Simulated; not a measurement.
All-electron atom: the lawrencium ion Lr+ in [Rn] 5f14 7s2.

Calculated with a radial shooting solver on a logarithmic mesh with Libxc functionals: non-relativistic Kohn-Sham, PBE, spin-polarised, spherical densities, point nucleus; relativity is left out, which matters for an element this heavy.

Energy parts (hartree):
total: -33562.7651
kinetic: 33556.7461
electron-nucleus: -79628.4052
Hartree: 13033.6268
exchange-correlation: -524.7329

Orbitals (lengths in bohr, moments of r in powers of bohr; <r^-3> diverges for s and p1/2):
orbital  occ.  eigenvalue (hartree)  <r^-3>   <1/r>       <r^4>
1s          2             -4667.806       -   102.4   2.078e-07
2s          2             -828.3452       -   24.41  0.00003191
2p          6             -804.5169   40040   24.46  0.00001965
3s          2             -216.5622       -   9.710   0.0009905
3p          6             -204.6044    9289   9.683   0.0008491
3d         10             -182.2567    1712   9.648   0.0005288
4s          2             -57.89064       -   4.500     0.01761
4p          6             -52.14435    2536   4.430     0.01767
4d         10             -41.36934   436.0   4.297     0.01728
4f         14             -26.25928   119.5   4.099     0.01509
5s          2             -12.93996       -   2.159      0.2782
5p          6             -10.55400   660.9   2.071      0.3245
5d         10              -6.29042   97.82   1.876      0.4796
6s          2              -1.96501       -  0.8954       7.688
6p          6              -1.30446   95.10  0.7925       12.85
5f         14              -1.15968   16.30   1.427       1.987
7s          2              -0.35422       -  0.3272       366.1

The highest occupied level is 7s at -9.639 eV. For comparison, the ionisation energy in NIST's Atomic Spectra Database is 14.54 eV (theoretical). In exact Kohn-Sham theory the highest level is minus the ionisation energy, but local and semilocal functionals leave it too shallow, through self-interaction and a potential that decays too fast; potentials with the right tail come closer. The density falls to 0.001 e/bohr^3 at r = 5.00 bohr. Virial ratio -V/T = 2.00018. Summed over all electrons, <r^2> = 81.13 bohr^2, which gives a Langevin (diamagnetic) susceptibility term of -64.3 x 10^-6 cm^3/mol. The electron density at the nucleus is 7.917e+05 e/bohr^3.

Run time: the calculation behind this took 0.37 s of wall time on one thread (processor not recorded).
